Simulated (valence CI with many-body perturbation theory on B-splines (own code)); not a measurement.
Forbidden lines of Ts LXVIII

Computed by valence CI with perturbative core correlation (CI+MBPT): four valence electrons over a frozen Dirac-Fock core [Kr] 4d10, a basis of 7 s, 7 p, 7 d, 7 f, 4 g, 2 h functions for each j, with the one-electron correlation potential Σ1, the two-electron term Σ2, the three-electron term Σ3, Breit, model QED; selected CI, second order for the rest, scaled by the run's own slope (own B-spline code, finite nucleus).

The last digits are not significant, and no measured levels were compared; by estimate large intervals hold to a few tenths of a per cent, small ones and those within an open d or f shell to about a per cent. The list stops below the first excitations out of the core. The start configuration was taken from a lighter ion of the sequence.

Lines 51 to 100 of 120 in falling wavelength, among levels below 2900500 cm⁻¹, chosen from the decays that carry over 1 % of a level's rate. Wavelengths and rates use the calculated energies. Electric multipoles are in the length gauge, E1 and E2 with the static RPA response of the core. S is in atomic units (e²a₀⁴ for E2 and M2, e²a₀⁶ for E3), for M1 in squared Bohr magnetons. Weak lines are less certain than strong ones. Lines between different terms over intervals too small for the method are left out, as are lines whose strength nearly cancels.

Levels are named by their leading jj configuration (3d3/2^4 stands for four electrons in 3d with j = 3/2), which in mixed levels can hold well under half, so a name can repeat and another be missing. Letters in brackets count levels of one name in rising energy.

| λ vac (Å) | Upper | Lower | Type | A (s⁻¹) | S (a.u.) |
| --- | --- | --- | --- | --- | --- |
| 240.9 | (4f5/2^2 4f7/2^2) J=7 [a] | (4f5/2^3 4f7/2) J=6 [a] | M1 | 1.20e+06 | 9.29e+00 |
| 240.4 | (4f5/2^2 4f7/2^2) J=4 [b] | (4f5/2^3 4f7/2) J=5 [b] | M1 | 1.13e+05 | 5.22e-01 |
| 239.0 | (4f5/2^3 4f7/2) J=2 [a] | (4f5/2^4) J=2 | M1 | 9.40e+05 | 2.38e+00 |
| 238.9 | (4f5/2^2 4f7/2^2) J=8 [a] | (4f5/2^3 4f7/2) J=8 | M1 | 1.25e+06 | 1.07e+01 |
| 237.0 | (4f5/2^2 4f7/2^2) J=8 [a] | (4f5/2^3 4f7/2) J=7 | M1 | 5.89e+05 | 4.94e+00 |
| 235.9 | (4f5/2^2 4f7/2^2) J=2 [a] | (4f5/2^3 4f7/2) J=3 [b] | M1 | 6.64e+05 | 1.62e+00 |
| 235.8 | (4f5/2^2 4f7/2^2) J=1 [a] | (4f5/2^3 4f7/2) J=2 [b] | M1 | 9.93e+05 | 1.45e+00 |
| 234.5 | (4f5/2^2 4f7/2^2) J=6 [b] | (4f5/2^3 4f7/2) J=5 [b] | M1 | 4.49e+05 | 2.79e+00 |
| 234.5 | (4f5/2^2 4f7/2^2) J=2 [b] | (4f5/2^3 4f7/2) J=2 [b] | M1 | 1.55e+06 | 3.71e+00 |
| 234.0 | (4f5/2^2 4f7/2^2) J=4 [a] | (4f5/2^3 4f7/2) J=3 [a] | M1 | 8.29e+05 | 3.54e+00 |
| 233.8 | (4f5/2^3 4f7/2) J=3 [b] | (4f5/2^4) J=2 | M1 | 2.07e+06 | 6.85e+00 |
| 233.2 | (4f5/2^2 4f7/2^2) J=3 [a] | (4f5/2^3 4f7/2) J=3 [b] | M1 | 1.35e+05 | 4.44e-01 |
| 233.1 | (4f5/2^2 4f7/2^2) J=4 [c] | (4f5/2^3 4f7/2) J=5 [b] | M1 | 7.00e+04 | 2.95e-01 |
| 232.7 | (4f5/2^2 4f7/2^2) J=5 [b] | (4f5/2^3 4f7/2) J=5 [b] | M1 | 7.92e+05 | 4.07e+00 |
| 229.1 | (4f5/2^2 4f7/2^2) J=5 [a] | (4f5/2^3 4f7/2) J=6 [a] | M1 | 9.77e+04 | 4.79e-01 |
| 228.1 | (4f5/2^2 4f7/2^2) J=3 [a] | (4f5/2^3 4f7/2) J=2 [a] | M1 | 1.60e+06 | 4.94e+00 |
| 228.1 | (4f5/2^2 4f7/2^2) J=2 [a] | (4f5/2^3 4f7/2) J=3 [a] | M1 | 5.39e+05 | 1.19e+00 |
| 227.7 | (4f5/2^2 4f7/2^2) J=6 [a] | (4f5/2^3 4f7/2) J=5 [a] | M1 | 3.44e+06 | 1.96e+01 |
| 226.6 | (4f5/2^3 4f7/2) J=4 [a] | (4f5/2^4) J=4 | M1 | 1.62e+06 | 6.30e+00 |
| 225.6 | (4f5/2^2 4f7/2^2) J=3 [a] | (4f5/2^3 4f7/2) J=3 [a] | M1 | 7.99e+05 | 2.38e+00 |
| 225.0 | (4f5/2^2 4f7/2^2) J=2 [b] | (4f5/2^3 4f7/2) J=3 [b] | M1 | 2.29e+05 | 4.84e-01 |
| 224.4 | (4f5/2^3 4f7/2) J=2 [b] | (4f5/2^4) J=2 | M1 | 3.26e+05 | 6.83e-01 |
| 220.4 | (4f5/2^2 4f7/2^2) J=2 [c] | (4f5/2^3 4f7/2) J=2 [b] | M1 | 1.83e+05 | 3.64e-01 |
| 220.3 | (4f5/2^2 4f7/2^2) J=2 [b] | (4f5/2^3 4f7/2) J=2 [a] | M1 | 7.30e+05 | 1.45e+00 |
| 219.8 | (4f5/2^2 4f7/2^2) J=2 [a] | (4f5/2^3 4f7/2) J=1 [a] | M1 | 1.75e+06 | 3.44e+00 |
| 219.1 | (4f5/2^2 4f7/2^2) J=4 [b] | (4f5/2^3 4f7/2) J=3 [b] | M1 | 9.94e+05 | 3.49e+00 |
| 218.9 | (4f5/2^2 4f7/2^2) J=9 | (4f5/2^3 4f7/2) J=8 | M1 | 1.26e+06 | 9.28e+00 |
| 216.5 | (4f5/2^2 4f7/2^2) J=5 [a] | (4f5/2^3 4f7/2) J=4 [a] | M1 | 1.76e+06 | 7.29e+00 |
| 216.3 | (4f5/2^2 4f7/2^2) J=4 [a] | (4f5/2^3 4f7/2) J=4 [a] | M1 | 2.15e+06 | 7.27e+00 |
| 216.2 | (4f5/2^2 4f7/2^2) J=3 [b] | (4f5/2^3 4f7/2) J=2 [b] | M1 | 3.02e+05 | 7.91e-01 |
| 214.9 | (4f5/2^2 4f7/2^2) J=8 [b] | (4f5/2^3 4f7/2) J=8 | M1 | 1.14e+04 | 7.15e-02 |
| 214.2 | (4f5/2^3 4f7/2) J=6 [a] | (4f5/2^4) J=4 | E2 | 1.53e+02 | 8.01e-04 |
| 213.3 | (4f5/2^2 4f7/2^2) J=8 [b] | (4f5/2^3 4f7/2) J=7 | M1 | 5.79e+05 | 3.54e+00 |
| 213.0 | (4f5/2^2 4f7/2^2) J=4 [c] | (4f5/2^3 4f7/2) J=3 [b] | M1 | 1.95e+06 | 6.28e+00 |
| 212.4 | (4f5/2^2 4f7/2^2) J=4 [b] | (4f5/2^3 4f7/2) J=3 [a] | M1 | 3.64e+05 | 1.16e+00 |
| 212.1 | (4f5/2^2 4f7/2^2) J=2 [c] | (4f5/2^3 4f7/2) J=3 [b] | M1 | 4.93e+05 | 8.72e-01 |
| 211.5 | (4f5/2^2 4f7/2^2) J=1 [a] | (4f5/2^3 4f7/2) J=1 [a] | M1 | 9.89e+05 | 1.04e+00 |
| 210.0 | (4f5/2^3 4f7/2) J=3 [a] | (4f5/2^4) J=4 | M1 | 6.20e+05 | 1.49e+00 |
| 209.1 | (4f5/2^2 4f7/2^2) J=3 [a] | (4f5/2^3 4f7/2) J=4 [a] | M1 | 1.20e+05 | 2.85e-01 |
| 208.1 | (4f5/2^2 4f7/2^2) J=3 [b] | (4f5/2^3 4f7/2) J=3 [b] | M1 | 2.34e+05 | 5.48e-01 |
| 207.9 | (4f5/2^2 4f7/2^2) J=2 [c] | (4f5/2^3 4f7/2) J=2 [a] | M1 | 7.86e+05 | 1.31e+00 |
| 206.6 | (4f5/2^2 4f7/2^2) J=4 [c] | (4f5/2^3 4f7/2) J=3 [a] | M1 | 2.55e+05 | 7.51e-01 |
| 205.9 | (4f5/2^2 4f7/2^2) J=6 [b] | (4f5/2^3 4f7/2) J=7 | M1 | 4.85e+04 | 2.04e-01 |
| 205.8 | (4f5/2^2 4f7/2^2) J=2 [c] | (4f5/2^3 4f7/2) J=3 [a] | M1 | 8.31e+05 | 1.34e+00 |
| 204.1 | (4f5/2^2 4f7/2^2) J=3 [b] | (4f5/2^3 4f7/2) J=2 [a] | M1 | 2.81e+05 | 6.21e-01 |
| 203.8 | (4f5/2^3 4f7/2) J=3 [b] | (4f5/2^4) J=4 | M1 | 8.25e+04 | 1.81e-01 |
| 203.8 | (4f5/2^2 4f7/2^2) J=6 [b] | (4f5/2^3 4f7/2) J=6 [a] | M1 | 5.59e+05 | 2.28e+00 |
| 202.4 | (4f5/2^2 4f7/2^2) J=5 [b] | (4f5/2^3 4f7/2) J=6 [a] | M1 | 4.48e+05 | 1.52e+00 |
| 202.1 | (4f5/2^2 4f7/2^2) J=3 [b] | (4f5/2^3 4f7/2) J=3 [a] | M1 | 8.98e+04 | 1.92e-01 |
| 202.0 | (4f5/2^2 4f7/2^2) J=7 [b] | (4f5/2^3 4f7/2) J=8 | M1 | 3.70e+05 | 1.69e+00 |

Run time: the run behind this took 84 s of wall time on one thread of Intel Xeon at 2.3 GHz. The host was shared, so the time is rough.
